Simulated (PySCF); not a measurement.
An unknown gives this computed stick spectrum. Level of theory: TDDFT CAM-B3LYP/def2-SVPD, vertical, gas phase, core orbitals frozen in the response (PySCF). Geometries: PBE0-D3(BJ)/def2-SVP, one conformer each. Relativistic effects are left out although some hold elements past zinc.

```json
{"state": "S1", "E (eV)": "7.43", "λ (nm)": "166.8", "f": "0.0015"}
{"state": "S2", "E (eV)": "7.76", "λ (nm)": "159.7", "f": "0.088"}
{"state": "S3", "E (eV)": "8.04", "λ (nm)": "154.2", "f": "0.091"}
{"state": "S4", "E (eV)": "8.12", "λ (nm)": "152.8", "f": "0.123"}
{"state": "S5", "E (eV)": "8.20", "λ (nm)": "151.1", "f": "0.032"}
{"state": "S6", "E (eV)": "8.25", "λ (nm)": "150.3", "f": "0.016"}
{"state": "S7", "E (eV)": "8.27", "λ (nm)": "149.9", "f": "0.077"}
{"state": "S8", "E (eV)": "8.48", "λ (nm)": "146.2", "f": "0.056"}
{"state": "S9", "E (eV)": "8.60", "λ (nm)": "144.2", "f": "0.030"}
{"state": "S10", "E (eV)": "8.65", "λ (nm)": "143.3", "f": "0.014"}
```

Triplets computed (Tamm–Dancoff): 7.15, 7.39, 7.68, 7.82 eV.

Question: Which structure fits? All have the formula C3H12GeSi.
A. `[CH3][GeH2][C@H](C)[SiH3]`
B. `CC[CH2][GeH2][SiH3]`
C. `[Ge@@H]([CH3])([SiH3])[CH2]C`

Answer: A. Its S1, at 7.43 eV, is the highest among the candidates; the nearest of the others has S1 at 7.15 eV. S1 is HOMO→LUMO (71%), HOMO→LUMO+1 (21%). Löwdin shares by element: HOMO carbon 43% or more, germanium 18%, silicon 11% (atoms not listed hold the other 28%); LUMO germanium 24%, carbon 16% or more, silicon 16% (atoms not listed hold the other 44%). At the same level the other candidates give, for their lowest levels:
- `CC[CH2][GeH2][SiH3]`: 7.15 eV (f 0.046); 7.39 eV (f 0.016); 7.47 eV (f 0.023); 7.64 eV (f 0.310); 7.75 eV (f 0.192); T1 6.43 eV; HOMO -9.12, LUMO 0.99 eV
- `C[CH2][Ge@H]([CH3])[SiH3]`: 7.08 eV (f 0.018); 7.14 eV (f 0.048); 7.37 eV (f 0.029); 7.59 eV (f 0.037); 7.66 eV (f 0.375); T1 6.40 eV; HOMO -8.87, LUMO 1.05 eV

The values belong to the conformer `[CH3:1][GeH2:2][C@H:3]([CH3:4])[SiH3:5]`: C1–Ge2–C3–C4 62°.

Timing: 3 timed runs behind this (TDDFT CAM-B3LYP/def2-SVPD; inputs of 17 atoms) took 1.9 to 4.6 min of wall time each, on one thread (processor not recorded).
